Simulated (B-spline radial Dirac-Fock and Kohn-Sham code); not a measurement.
## Photoabsorption cross section of Lr⁷⁺ by shell

System: Lr⁷⁺, 1s2 2s2 2p6 3s2 3p6 3d10 4s2 4p6 4d10 4f14 5s2 5p6 5d10 5f10 6s2 6p6.

Method: the independent-particle Dirac-Slater model, thresholds from Dirac-Fock. Computed with an atomic code on a B-spline grid.

Computed thresholds (eV): K 153077.3, L1 30214.2, L2 29224.5, L3 22480.1, M1 8058.4, M2 7605.2, M3 5994.0, M4 5301.8, M5 5003.1, N1 2308.2, N2 2095.8, N3 1648.8, N4 1317.8, N5 1239.8, N6 802.5, N7 781.2, O1 640.5, O2 549.3, O3 431.5, O4 295.6, O5 277.8, O6 124.8, O7 121.6, P1 180.7, P2 147.3, P3 122.0.

| photon energy (eV) | total (b) | K (%) | L (%) | M (%) | N (%) | O (%) | P (%) |
| --- | --- | --- | --- | --- | --- | --- | --- |
| 200 | 1.548e+06 | – | – | – | – | 78.7 | 21.3 |
| 225 | 657400 | – | – | – | – | 60.9 | 39.1 |
| 256 | 312600 | – | – | – | – | 36.2 | 63.8 |
| 318 | 648900 | – | – | – | – | 79.1 | 20.9 |
| 1000 | 3.396e+06 | – | – | – | 83.6 | 15.6 | 0.8 |
| 1030 | 3.229e+06 | – | – | – | 83.4 | 15.8 | 0.8 |
| 4000 | 252500 | – | – | – | 82.3 | 16.5 | 1.2 |
| 5414.7 | 381300 | – | – | 67.6 | 26.3 | 5.6 | 0.5 |
| 8047.8 | 172600 | – | – | 72.5 | 22.0 | 5.1 | 0.5 |
| 8490 | 157600 | – | – | 73.6 | 21.0 | 4.9 | 0.5 |
| 11500 | 73930 | – | – | 73.6 | 20.8 | 5.0 | 0.6 |
| 17479.3 | 25680 | – | – | 73.3 | 20.7 | 5.2 | 0.7 |
| 37900 | 13110 | – | 73.4 | 19.4 | 5.5 | 1.4 | 0.3 |
| 150000 | 364.7 | – | 74.5 | 18.5 | 5.2 | 1.4 | 0.3 |
